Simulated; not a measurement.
Consider the redistribution: `C[CH2][MgH]` + `CO[CH2][SbH2]` → `C[O][MgH]` + `CC[CH2][SbH2]`.

Program: an electronic-structure code. Geometries: PBE0-D4/def2-TZVP. ΔE: electronic, gas phase. CBS: MP2 limit from def2 TZ/QZ plus the TZ coupled-cluster correction, frozen cores. DFT in def2-TZVPP. def2 core potentials past Kr. For Mg, Sb outer-core shells are correlated without core-valence functions, which leaves a few kJ/mol of doubt a bond. Each species was taken in one conformer, which may not be the lowest.

Problem. Is it downhill or uphill in electronic energy at CCSD(T)/CBS, and by how much? (Estimate.)

Solution. Computed: Downhill: ΔE = -207.6 kJ/mol.

Problem. What do these levels give: ωB97M-V, r2SCAN, PBE0, HF/def2-TZVPP, HF/def2-QZVPP, MP2/CBS(def2)? (Best estimate.)

Solution. Computed: ωB97M-V -198.7, r2SCAN -201.8, PBE0 -193.7, HF/def2-TZVPP -207.3, HF/def2-QZVPP -210.3, MP2/CBS(def2) -218.4 kJ/mol.

Largest T1 diagnostic among the species: 0.013.

From PBE to PBE0 (25 % exact exchange), in def2-TZVPP and without D4, ΔE moves by −7.7 kJ/mol.

Wall times of runs on species here: CCSD(T)/def2-TZVPP single point (4 runs), 1.7 s to 3.4 min each. They ran on 2 to 4 threads of various AMD EPYC, Arm Neoverse and Intel Xeon processors (where recorded), plus one NVIDIA H100 GPU for one of the runs. Some shared hosts and GPUs; development build.
